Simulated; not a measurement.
Results of a calculation; reference values are marked as such.
The radium ion Ra56+, configuration [Ar] 3d10 4s2 4p2.

Level of theory: scalar-relativistic Kohn-Sham, LB94 model potential, spin-polarised, spherical densities, finite nucleus; open shells are filled with parallel spins first (spin-orbit coupling, left out, can overturn this in heavy ions); Fermi nuclear charge, rms radius 5.7211 fm (a radial shooting solver on a logarithmic mesh with Libxc functionals).

Energy parts (hartree):
part                   energy
kinetic            26337.9764
electron-nucleus  -52342.3115
Hartree             3855.1686
(The LB94 potential has no energy functional, so no total or exchange-correlation energy is given.)

Orbitals (lengths in bohr, moments of r in powers of bohr; <r^-3> diverges for s and p1/2; r(90%) holds 90 % of the orbital's charge):
orbital  occ.  eigenvalue (hartree)  <1/r>      <r>  r(90%)  <r^-3>
1s up       1             -3957.910  113.6  0.01454  0.0268       -
1s down     1             -3957.902  113.6  0.01454  0.0268       -
2s up       1             -824.2832  26.80  0.06101  0.0951       -
2s down     1             -824.2206  26.80  0.06101  0.0951       -
2p up       3             -713.8399  22.91  0.05617  0.0917   39810
2p down     3             -713.7503  22.91  0.05617  0.0917   39800
3s up       1             -288.0058  10.06   0.1552   0.227       -
3s down     1             -287.9746  10.06   0.1553   0.227       -
3p up       3             -256.6863  8.972   0.1575   0.235    9865
3p down     3             -256.6656  8.966   0.1576   0.235    9852
3d up       5             -228.6855  8.374   0.1422   0.219    1149
3d down     5             -228.6631  8.371   0.1423   0.219    1148
4s up       1             -141.2438  4.950   0.3071   0.434       -
4s down     1             -141.1650  4.969   0.3064   0.433       -
4p up       2             -129.4478  4.527   0.3184   0.454    3473
4p down     0             -129.3282  4.546   0.3176   0.453    3507

The highest occupied level is 4p up at -3522.5 eV. The electron density at the nucleus is 4.862e+06 e/bohr^3 (large components only). Summed over all electrons, <r^2> = 0.9366 bohr^2, which gives a Langevin (diamagnetic) susceptibility term of -0.742 x 10^-6 cm^3/mol.

Cost: the calculation behind this took 0.26 s on one thread (processor not recorded).
